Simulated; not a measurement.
Cost and result up the ladder for trans-Cu(NH3)2(malonaldehydate)2 (C6H12CuN2O4) (25 atoms). Total charge 0; doublet. Geometry: PBE-D4/def2-SVP.

```xyz
25

C    -0.390    1.216   -2.628
C     0.971    1.057   -2.973
C     1.913    0.364   -2.179
C     0.391   -1.217    2.629
C    -0.969   -1.057    2.973
C    -1.911   -0.365    2.180
Cu    0.001   -0.001    0.000
N    -0.647   -2.113   -0.706
N     0.645    2.113    0.705
O    -0.983    0.841   -1.576
O     1.745   -0.168   -1.044
O     0.984   -0.842    1.576
O    -1.743    0.167    1.045
H    -1.004   -2.728    0.036
H     0.140   -2.607   -1.146
H    -1.389   -2.042   -1.414
H     1.011    2.725   -0.036
H     1.378    2.047    1.423
H    -0.148    2.609    1.132
H    -1.027    1.737   -3.391
H     1.306    1.450   -3.944
H     2.942    0.269   -2.617
H     1.028   -1.737    3.391
H    -1.304   -1.450    3.945
H    -2.940   -0.269    2.619
```

The program on 2 threads of AMD EPYC 7R13 on a shared host and a share (18 GiB) of an NVIDIA H100 80GB HBM3. Times are rough, and most runs start from the orbitals of an earlier one. PBE0-D4/def2-TZVP serves as the yardstick here, not as an exact answer. Differences are given only for rows in sets of like size (and for xTB, whose basis is part of the method), since another set adds its own error. Binding counts from free atoms at the same level (C triplet, Cu doublet, N quartet, O triplet, H doublet; other spins of the atoms weren't run), without zero-point energy or a counterpoise term.

Correlated methods freeze 21 core orbitals. Single mean-field runs in def2-TZVP are fitted with def2-universal-jkfit. No other spin state of charge 0 was run.

Run but left out: HF/STO-3G (⟨S²⟩ 2.04, where a pure state has 0.75).

Correlated methods converge slowly with the basis.

```csv
level,functions,wall time,binding energy per atom (eV),difference from PBE0-D4/def2-TZVP (eV)
PBE-D4/def2-SVP,259,4.3 s,4.49,–
PBE0-D4/def2-SVP,259,5.5 s,4.33,–
PBE0-D4/def2-TZVP,489,6 s,4.24,0.00
MP2/def2-TZVP,489,7.5 s,4.13,-0.12
r2SCAN-D4/def2-TZVP,489,8 s,4.26,0.02
PBE-D4/def2-TZVP (with forces),489,8 s,4.39,0.15
```
